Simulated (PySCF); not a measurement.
Molfile (atoms numbered from 1):
```
C3H6FNSi
     RDKit          3D

 12 11  0  0  0  0  0  0  0  0999 V2000
    2.7360    0.1359    0.3612 N   0  0  0  0  0  0  0  0  0  0  0  0
    1.5493   -0.9103   -0.3295 Si  0  0  0  0  0  4  0  0  0  0  0  0
   -0.1921   -0.3153   -0.1583 C   0  0  0  0  0  0  0  0  0  0  0  0
   -1.3272    0.1074   -0.0165 C   0  0  0  0  0  0  0  0  0  0  0  0
   -2.6907    0.5956    0.1444 C   0  0  0  0  0  0  0  0  0  0  0  0
   -2.7371    1.7717    0.8465 F   0  0  0  0  0  0  0  0  0  0  0  0
    2.7746    0.2300    1.3706 H   0  0  0  0  0  0  0  0  0  0  0  0
    2.9056    1.0336   -0.0803 H   0  0  0  0  0  0  0  0  0  0  0  0
    1.6329   -2.2323    0.3534 H   0  0  0  0  0  0  0  0  0  0  0  0
    1.8320   -1.0400   -1.7869 H   0  0  0  0  0  0  0  0  0  0  0  0
   -3.1483    0.7557   -0.8480 H   0  0  0  0  0  0  0  0  0  0  0  0
   -3.2950   -0.1594    0.6779 H   0  0  0  0  0  0  0  0  0  0  0  0
  1  2  1  0
  2  3  1  0
  3  4  3  0
  4  5  1  0
  5  6  1  0
  1  7  1  0
  1  8  1  0
  2  9  1  0
  2 10  1  0
  5 11  1  0
  5 12  1  0
M  END
```

Geometry: PBE0-D3(BJ)/def2-SVP; GIAO absolute shieldings from PySCF 2.14, gas phase, non-relativistic, averaged over equivalent atoms.

At PBE0/6-31G* (100 basis functions, 8.6 s wall time on 1 thread of an Arm Neoverse V1, shared host):
| atoms | σ (ppm) |
| --- | --- |
| N1 | 256.4 |
| Si2 | 458.9 |
| C4 | 98.2 |
| C3 | 106.9 |
| C5 | 126.8 |
| F6 | 432.8 |
| H9/H10 | 27.09 |
| H11/H12 | 27.12 |
| H7/H8 | 32.13 |

Estimate the result of repeating the calculation with PBE0/pcSseg-1.

Results:


```
  atoms  σ at PBE0/pcSseg-1  change
     N1               254.6    -1.8
    Si2               414.0   -44.9
     C4                77.5   -20.7
     C3                86.6   -20.3
     C5               112.9   -13.9
     F6               423.2    -9.6
 H9/H10               26.59   -0.50
H11/H12               26.28   -0.84
  H7/H8               30.89   -1.24
```

The largest change is at Si2 (silicon bonded to C, N, 2 H). Cost: 139 basis functions, 11 s wall time on 1 thread of an Arm Neoverse V1, shared host. The order of the carbon signals is the same at both levels.
